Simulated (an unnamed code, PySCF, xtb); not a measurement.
Energy difference 2 R1 → P1, each structure at its B3LYP-D3(BJ)/def2-TZVP stationary point, reached from a drawn start (curvature not checked).
R1, N2 (SMILES N#N) (charge 0, multiplicity 1, Z-matrix in Å and degrees):
```
N
N 1 1.0909
```
P1, N4 (SMILES N#N.N#N) (charge 0, multiplicity 1, Z-matrix in Å and degrees):
```
N
N 1 1.0909
N 1 3.6038 2 171.30
N 3 1.0908 1 81.30 2 180.00
```

P less R. No zero-point or thermal terms. One arrangement of each flexible species, with no search for the lowest. No counterpoise correction.

Cores are frozen in the correlated methods.

Codes used: the unnamed code with Gaussian orbitals; PySCF for the D3/D4 terms; xtb for the GFN methods. No computed number here is a measurement.

```
level                     reaction energy (kcal/mol)
------------------------  --------------------------
GFN2-xTB                                       -0.29
SVWN5/def2-TZVPPD                              -0.52
PBE-D3(BJ)/def2-TZVPPD                         -0.46
BLYP-D3(BJ)/def2-TZVPPD                        -0.23
r2SCAN/def2-TZVPPD                             -0.09
B3LYP-D3(BJ)/def2-TZVPPD                       -0.30
MP2/aug-cc-pVTZ                                -0.50
SCS-MP2/aug-cc-pVTZ                            -0.40
CCSD(T)/aug-cc-pVDZ                              ___
```

Problem. Some entries are withheld; supply them.

Solution. 
- CCSD(T)/aug-cc-pVDZ, reaction energy (kcal/mol): -0.48
